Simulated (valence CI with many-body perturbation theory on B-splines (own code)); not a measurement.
Values are calculated unless marked as measured or tabulated.
**Basis-set convergence for Fl L**

Level of theory: relativistic CI+MBPT: five valence electrons over a frozen Dirac-Fock core [Kr] 4d10 4f14, a basis of 9 s, 9 p, 8 d, 6 f, 3 g, 1 h functions for each j, with the one-electron correlation potential Σ1 (screened to all orders), the two-electron term Σ2, the three-electron term Σ3, Breit, model QED; selected single and double excitations, second order for the rest, scaled by the run's own slope (own B-spline code, finite nucleus).

No measured spectrum was set against this ion. As an estimate, large intervals hold to a few tenths of a per cent, small ones and those within an open d or f shell to about a per cent. The list stops below the first excitations out of the core. The start configuration was taken from a lighter ion of the sequence.

The reference run has the lowest level (5s^2 5p1/2^2 5p3/2) J=3/2 and an ionisation energy of 2125.28 eV. Its largest variational space holds 19999 state functions.

Levels are named by their leading jj configuration (3d3/2^4 stands for four electrons in 3d with j = 3/2), which in mixed levels can hold well under half, so a name can repeat and another be missing.

Changed runs:
A. basis 6 s, 6 p, 5 d, 3 f, 1 g
B. basis 5 s, 5 p, 4 d, 2 f

Excitation energies of the reference run in cm⁻¹, and shifts in cm⁻¹:

```tsv
Level	Reference	A	B
(5s^2 5p1/2^2 5d3/2) J=3/2	1424560	+90	+546
(5s^2 5p1/2^2 5d5/2) J=5/2	1878740	+120	+758
(5s^2 5p1/2 5p3/2^2) J=3/2	2405380	-279	-631
(5s^2 5p1/2 5p3/2^2) J=5/2	2440680	-155	-175
(5s^2 5p1/2 5p3/2^2) J=1/2	2492200	-70	+137
Ionisation energy (eV)	2125.28	-0.07	-0.18
```

Cost: 3 timed runs behind this took 94 s to 2.4 min of wall time each, on one thread of Arm Neoverse N1. The hosts were shared with other jobs, which can slow a run.
